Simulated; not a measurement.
PBE against B3LYP (VWN5) for C4H5Si (SMILES [C]1=C[SiH2]C=C1), multiplicity 2. Each level is taken at its own relaxed geometries (where no basis is named, def2-TZVP; DFT functionals carry a dispersion term only where D3 is named).

The structure compared is the lowest at B3LYP (VWN5) among those that both levels reach and that pass the checks made (modes over 15 cm⁻¹, clear bonding, no singlet with degenerate open orbitals and, where defined, T1 under 0.022 for singlets or 0.03 for open shells and <S²> within 0.1 of the pure value). Its geometry at B3LYP (VWN5):

```xyz
10

C     -0.9117     1.1571    -0.3594
C      0.3707     1.4503    -0.2514
Si     1.1238    -0.2233     0.1940
C     -0.5279    -1.1126     0.1608
C     -1.4554    -0.1882    -0.1525
H      0.8302     2.4186    -0.3913
H      1.7784    -0.2429     1.5257
H      2.0865    -0.7277    -0.8165
H     -0.7773    -2.1502     0.3428
H     -2.5176    -0.3815    -0.2522
```
Charge 0, spin multiplicity 2.

| quantity | PBE | B3LYP (VWN5) | PBE − B3LYP (VWN5) |
|---|---|---|---|
| lost C–Si, Si–H, Si–H, C–C …; formed C–C, Si–C, Si–H, C–H … (bonds: 3 C–C, 4 C–H, 2 C–Si, 1 H–Si) (C1) above [C]1=C[SiH2]C=C1 (Cs) (kcal/mol) | 14.2 | 19.8 | -5.6 |
| lost C–C, C–Si, Si–H, Si–H …; formed C–Si, C–C, Si–H, C–H … (bonds: 3 C–C, 4 C–H, 2 C–Si, 1 H–Si) (Cs) above [C]1=C[SiH2]C=C1 (Cs) (kcal/mol) | 21.8 | 25.2 | -3.4 |
| shortest C–C bond (Å) | 1.328 | 1.320 | +0.009 |
| longest C–C bond (Å) | 1.463 | 1.466 | -0.003 |
| mean C–H bond (Å) | 1.091 | 1.083 | +0.008 |
| mean C–Si bond (Å) | 1.885 | 1.882 | +0.003 |
| mean Si–H bond (Å) | 1.498 | 1.484 | +0.014 |
| highest mode (cm⁻¹) | 3140 | 3199 | -59 |
| harmonic zero-point energy (kcal/mol) | 41.78 | 43.16 | -1.38 |

Energy differences are electronic, without zero-point terms. The ab initio and DFT runs are unrestricted. Only some starts were tried; other isomers or loose complexes may lie lower. Modes are matched by rank, not by symmetry. 

B3LYP (VWN5) is itself an approximate functional, so these are differences between two approximations. Differences are taken before rounding.
Like structures have the same bonds, angles within 12° and torsions within 30°; open shells and d-metal species must also agree within 0.045 Å and 12 % in the top mode, and such a diatomic may not be both longer by over 0.015 Å and stiffer by over 3 % at one level, to screen out the grossest mismatches of electronic state.
Bonds are judged by distance (1.2 times the sum of covalent radii, 1.32 for bridging hydrogen, 1.5 where pieces are held stiffly; atoms across a flat four-ring of two O, N, S or halogen bridges, and doubly bridged s-block atoms, are not joined).
